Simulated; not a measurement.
Values are calculated unless marked as measured or tabulated.
Ionisation of the neptunium ion Np+, [Rn] 5f4 6d1 7s1, to Np2+, [Rn] 5f5, under several functionals. Scalar-relativistic Kohn-Sham, spin-polarised, spherical densities, point nucleus; open shells are filled with parallel spins first (spin-orbit coupling, left out, can overturn this in heavy ions); a radial shooting solver on a logarithmic mesh with Libxc functionals.

| functional | E(Np+) (hartree) | Exc (hartree) | IE (eV) | -e(HOMO) (eV) | <r> HOMO (bohr) | IE error (eV) |
|---|---|---|---|---|---|---|
| XLYP | -28769.8284 | -483.7290 | 10.132 | 8.271 | 2.891 | -1.368 |
| exchange-only PBE | -28761.4557 | -475.3327 | 10.074 | 7.897 | 2.951 | -1.426 |
| LDA (Slater exchange, Perdew-Wang correlation) | -28752.9012 | -466.9910 | 10.321 | 8.667 | 2.870 | -1.179 |
| PBEsol | -28760.2206 | -474.2283 | 10.065 | 8.562 | 2.863 | -1.435 |
| AM05 | -28753.6338 | -467.7331 | 9.981 | 8.518 | 2.866 | -1.519 |
| PBE | -28767.1957 | -481.1475 | 10.063 | 8.519 | 2.868 | -1.437 |
| BLYP | -28768.4702 | -482.3805 | 10.104 | 8.258 | 2.889 | -1.396 |
| revPBE | -28767.7423 | -481.6992 | 9.919 | 8.472 | 2.865 | -1.581 |

NIST Atomic Spectra Database: 11.5 eV (semi-empirical). Closest: LDA (Slater exchange, Perdew-Wang correlation). The Delta-SCF values span 0.40 eV, the total energies 16.93 hartree. The highest occupied level is 6d. Open shells are spherical and high-spin; term and fine-structure splittings are not resolved. Spin-orbit splitting is averaged out at the scalar-relativistic level.

Timing: 16 timed runs behind this needed 0.39 to 0.45 s of wall time each (median 0.41 s), on one thread (processor not recorded).
